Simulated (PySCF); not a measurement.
**Cu(CO)Me: computed shieldings and shifts**

Cu(CO)Me, C2H3CuO, point group C3v.

Bonds: Cu1-C2 1.840 Å, Cu1-C4 1.920 Å, C2-O3 1.130 Å. C4 carries H5, H6, H7.

GIAO calculations in PySCF 2.14.0 with density-fitted response routines on the PBE0-D3(BJ)/def2-SVP structure: isolated species, non-relativistic, equivalent atoms averaged; basis pcSseg-1 (pcSseg-2 on Cu).

**Question.** Give the isotropic shieldings (ppm) with B3LYP, PBE, PBE0.

**Answer.** 
| atoms | environment | B3LYP | PBE | PBE0 |
| --- | --- | --- | --- | --- |
| Cu1 | Cu bonded to 2 C | 602 | 347 | 651 |
| O3 | oxygen bonded to C | -23.7 | -3.7 | -25.2 |
| C2 | carbon bonded to Cu, O | 15.3 | 28.2 | 17.3 |
| C4 | carbon bonded to Cu, 3 H | 193.4 | 191.0 | 199.4 |
| H5/H6/H7 | hydrogen on a carbon bonded to Cu | 32.10 | 31.81 | 32.05 |
| HOMO–LUMO gap (eV) | – | 4.05 | 2.57 | 4.46 |

**Question.** And the chemical shifts, against references computed in the same way?

**Answer.** 
```
   atoms  nucleus, reference  B3LYP    PBE   PBE0
      O3            17O, H2O  357.8  338.4  359.7
      C2            13C, TMS  163.9  151.9  167.1
      C4            13C, TMS  -14.2  -10.9  -15.0
H5/H6/H7             1H, TMS  -0.72  -0.61  -0.79
```

**Question.** Which part of the shielding of Cu1 depends on the functional?

**Answer.** Diamagnetic: B3LYP 2405, PBE 2404, PBE0 2405 ppm; paramagnetic: B3LYP -1802, PBE -2056, PBE0 -1755 ppm. The diamagnetic part, set mainly by inner electrons, hardly moves; the paramagnetic part goes with low-lying magnetically allowed excitations and carries the spread.

**Question.** What couplings does PBE/pcJ-1 (pcSseg-1 on Cu) give?

**Answer.** 1J(C4,H5) = 118.1, 1J(C2,O3) = 24.7, 2J(C2,C4) = 23.0, 2J(H5,H6) = -12.1, 3J(O3,C4) = -2.2 Hz (averaged over equivalent pairs; isotopes 13C, 1H, 17O).

Unscaled 17O shifts of doubly bonded oxygen tend to come out too high, by tens of ppm or more. Experimental scales use liquid or dissolved standards, which lie at an offset from isolated H2O (liquid H2O: subtract about 36 ppm).

Wall-clock times with 7 atoms in the input: B3LYP/pcSseg-1 Cu:pcSseg-2 NMR shielding, 9.5 s; PBE0/pcSseg-1 Cu:pcSseg-2 NMR shielding, 14 s; PBE/pcJ-1 Cu:pcSseg-1 indirect spin-spin coupling, 15 s; PBE/pcSseg-1 Cu:pcSseg-2 NMR shielding, 15 s. They ran on one thread (processor not recorded). The times give a sense of scale, and aren't a controlled comparison.
